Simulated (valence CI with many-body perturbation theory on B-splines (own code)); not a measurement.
Questions on Th75+

Computed by configuration interaction combined with many-body perturbation theory (CI+MBPT): five valence electrons over a frozen Dirac-Fock core [Ne], a basis of 9 s, 9 p, 8 d, 6 f, 3 g, 1 h functions for each j, with the one-electron correlation potential Σ1 (screened to all orders), the two-electron term Σ2, the three-electron term Σ3, Breit, model QED; selected single and double excitations, second order for the rest, scaled by the run's own slope (own B-spline code, finite nucleus).

The last digits are not significant, and no measured levels were compared; by estimate large intervals hold to a few tenths of a per cent, small ones and those within an open d or f shell to about a per cent. Among the levels kept, up to 1200 cm⁻¹ of a level comes from second order outside the variational space, and about a tenth of that is noise between levels of different J, which matters for small intervals.

Levels are named by their leading jj configuration (3d3/2^4 stands for four electrons in 3d with j = 3/2), which in mixed levels can hold well under half, so a name can repeat and another be missing.

Rates and lifetimes use the calculated energies. Strong lines usually hold to 10 to 20 %, long lifetimes can be off by a factor of two.

(1) What is the ground level?

(2) What is the ionisation energy?

(3) Name the longest-lived excited levels whose lifetime is computed, and their main decay.

(4) Among levels below 1556.6 eV, which E1 lines absorb most strongly from the ground level?

(5) What are the static dipole polarisabilities of the lowest levels?

(6) Where does the other parity begin?

(7) How well does LS coupling describe the low levels?

Answers

(1) (3s^2 3p1/2^2 3p3/2) J=3/2, composition 49 % 3s2.3p3 2P° + 27 % 3s2.3p3 2D° + 23 % 3s2.3p3 4S°, g = 1.323.

(2) 9695.5 eV; NIST lists 9690 ± 100 eV (theoretical).

(3) (3s^2 3p1/2 3p3/2 3d5/2) J=9/2 at 1417.7 eV lives 4.57 ns, mostly by E2 to (3s^2 3p1/2^2 3d5/2) J=5/2.

(4) to (3s^2 3p1/2 3p3/2 3d3/2) J=3/2 at 0.9712 nm, f = 0.508; to (3s^2 3p1/2 3p3/2 3d3/2) J=5/2 at 0.9869 nm, f = 0.365; to (3s^2 3p1/2 3p3/2 3d3/2) J=1/2 at 0.9741 nm, f = 0.171.

(5) (3s^2 3p1/2^2 3p3/2) J=3/2 0.000958 (tensor 6.3e-05) bohr³, of which the core gives 1.78e-05.

(6) At (3s^2 3p1/2^2 3d3/2) J=3/2, 296.0 eV.

(7) Among the lowest 20 levels the leading LS term, summed over configurations, holds 54 % on average. For single configurations the figures are 51 % in LS and 92 % in jj coupling. Terms mix most in the J = 3/2 level at 1207.5 eV, where the leading one holds 27 %.

Time and hardware: the run behind this took 38 s of wall time on one thread of Arm Neoverse V1. The host was shared with other jobs.
